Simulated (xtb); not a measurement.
xtb was given this input:
```
$ xtb mol.xyz --gfn 2 --chrg 1 --alpb dmf --json

# file mol.xyz
11

C      1.13626145     0.51800927    -0.17136574
N      0.11223500    -0.53475827    -0.00839106
C     -1.24753940     0.01218899     0.17968525
H      2.12079925     0.07512594    -0.30685866
H      0.90342083     1.13036038    -1.04048709
H      1.15583745     1.15586555     0.71028992
H      0.35547925    -1.11851683     0.80222890
H      0.11904322    -1.14240726    -0.83770577
H     -1.97014570    -0.79293439     0.29559530
H     -1.27499751     0.64006506     1.06826740
H     -1.52741413     0.61455989    -0.68250961
```

Predict the partial charges in atom order from GFN2-xTB with ALPB(dmf) (xtb).

C1 -0.12, N2 -0.03, C3 -0.12, H4 0.11, H5 0.12, H6 0.12, H7 0.29, H8 0.29, H9 0.11, H10 0.12, H11 0.12

What HOMO-LUMO gap does GFN2-xTB with ALPB(dmf) give?

11.28 eV

Predict the total energy from GFN2-xTB with ALPB(dmf).

-10.9370 Eh
